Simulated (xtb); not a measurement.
Input for xtb:
```
$ xtb mol.xyz --gfn 0 --uhf 1 --alpb dmf --json

# file mol.xyz
10

N     -0.00964627     0.06176618     1.39312429
C      0.01052145     0.05563648    -1.32151880
C      0.00843127     1.16003225     0.73652206
C     -0.01902078    -1.10785450     0.76767008
C     -0.00911288    -1.14219824    -0.61640106
C      0.01996666     1.26655828    -0.63906399
H      0.01851369     0.04961327    -2.40308632
H     -0.03428343    -2.00036717     1.37795163
H     -0.01659046    -2.08816683    -1.13625412
H      0.03516978     2.21351181    -1.15373102
```

### Question
Estimate the total energy that GFN0-xTB with ALPB(dmf) (xtb 6.7.1) returns for this input.

### Answer
-15.6201 Eh

### Question
Predict the partial charges in atom order from GFN0-xTB with ALPB(dmf).

### Answer
N1 -0.67, C2 -0.04, C3 0.30, C4 0.31, C5 -0.20, C6 -0.16, H7 0.12, H8 0.07, H9 0.14, H10 0.14
